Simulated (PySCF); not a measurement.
wavenumber (cm⁻¹), absorption (km/mol per cm⁻¹) and a bar:
```
        0      0.002 
        9      0.002 
       19      0.002 
       28      0.003 
       38      0.003 
       47      0.003 
       57      0.004 
       66      0.005 
       76      0.006 
       85      0.007 
       95      0.011 
      104      0.021 
      114      0.063 #
      123      0.088 #
      133      0.029 
      142      0.015 
      152      0.011 
      161      0.010 
      170      0.010 
      180      0.011 
      189      0.012 
      199      0.013 
      208      0.016 
      218      0.019 
      227      0.023 
      237      0.029 
      246      0.037 
      256      0.051 #
      265      0.073 #
      275      0.115 #
      284      0.207 ##
      294      0.462 #####
      303      1.496 ################
      313      2.754 ##############################
      322      0.798 #########
      331      0.301 ###
      341      0.154 ##
      350      0.093 #
      360      0.063 #
      369      0.047 
      379      0.037 
      388      0.032 
      398      0.029 
      407      0.029 
      417      0.032 
      426      0.041 
      436      0.062 #
      445      0.120 #
      455      0.349 ####
      464      0.851 #########
      474      0.275 ###
      483      0.100 #
      493      0.051 #
      502      0.031 
      511      0.021 
      521      0.016 
      530      0.012 
      540      0.010 
      549      0.008 
      559      0.007
```

This is the computed harmonic infrared spectrum of singlet ISCl, Lorentzian lines of 14 cm⁻¹ full width. Level of theory: PBE0/[I def2-TZVP with ECP28, S def2-TZVP, Cl def2-TZVP], scalar-relativistic core potentials, density fitting, no spin–orbit coupling, PySCF.

Q: Which bands make it up, and how are they assigned?

A: In Cs symmetry, counting bands above 1 % of the strongest: 120 cm⁻¹ (a', bend, 2.3 km/mol); 310 cm⁻¹ (a', stretch, 67 km/mol); 463 cm⁻¹ (a', stretch, 19 km/mol).

Other isomers or separated fragments may lie lower.

Cost: the PySCF run behind this (3 atoms in its input) needed 29 s of wall time on 4 threads of Arm Neoverse V1. The host was shared with other jobs, which can slow a run.
